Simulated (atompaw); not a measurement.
## Plane-wave convergence, PAW (atompaw) potential for neptunium (Np)

Np, PAW, made with atompaw 4.2.0.5 (PBE, scalar-relativistic). Core [Xe] 4f14, reference 5d10 5f4 6s2 6p6 6d1 7s2 7p0. Waves: 6s (bound): rc 1.90 bohr; 7s (bound): rc 2.90 bohr; 6p (bound): rc 2.05 bohr; 7p (bound, empty): rc 2.90 bohr; 5d (bound): rc 1.40 bohr; 6d (bound): rc 2.90 bohr; 5f (bound): rc 1.95 bohr; 5f channel at 0.4 Ry: rc 2.90 bohr. Local part: ultrasoft scheme with l = 4 at 0 Ry, radius 2.60 bohr. Core correction: smooth core density matched at 2.35 bohr. Augmentation charge: besselshape compensation charge, radius 2.55 bohr; PAW radius 2.90 bohr; waves and projectors: custom rrkj vanderbiltortho.

The pseudo-atom Hamiltonian at the reference potential is diagonalised in spherical Bessel functions j_l(qr) that vanish at 20 bohr, with q² up to the cutoff. All-electron valence levels (Ry): 6s -3.6717, 7s -0.3164, 6p -1.7634, 7p -0.0836, 5d -7.6922, 6d -0.1663, 5f -0.3140.

Question: How do the lowest levels (Ry) of each channel move with the cutoff, and are there ghosts?

Answer:

| cutoff (Ry) | s #1 | s #2 | p #1 | p #2 | d #1 | d #2 | f #1 | Σ f·Δε (mRy) |
| --- | --- | --- | --- | --- | --- | --- | --- | --- |
| 8 | -3.6273 | -0.3162 | -1.7118 | -0.0629 | -0.1618 | 0.0496 | 0.0946 | 77341.5 |
| 15 | -3.6708 | -0.3164 | -1.7611 | -0.0832 | -0.1666 | 0.0489 | 0.0946 | 76905.8 |
| 25 | -3.6715 | -0.3164 | -1.7633 | -0.0835 | -5.7702 | -0.1663 | -0.2634 | 19423.5 |
| 40 | -3.6717 | -0.3164 | -1.7634 | -0.0835 | -7.5929 | -0.1663 | -0.3130 | 996.3 |
| 60 | -3.6717 | -0.3164 | -1.7634 | -0.0835 | -7.6896 | -0.1664 | -0.3139 | 26.3 |
| 90 | -3.6717 | -0.3164 | -1.7634 | -0.0835 | -7.6918 | -0.1664 | -0.3140 | 3.9 |
| 120 | -3.6717 | -0.3164 | -1.7634 | -0.0835 | -7.6920 | -0.1664 | -0.3140 | 2.0 |
| 180 | -3.6717 | -0.3164 | -1.7634 | -0.0835 | -7.6921 | -0.1664 | -0.3140 | 0.3 |
| 400 | -3.6717 | -0.3164 | -1.7634 | -0.0835 | -7.6921 | -0.1664 | -0.3140 | 0.0 |

Result: no extra level below or beside the all-electron valence levels (s, p, d, f tested); 10 mRy is reached at 90 Ry and 1 mRy at 140 Ry.

Time and hardware: the atompaw run behind this needed 24 s on one thread (processor not recorded).
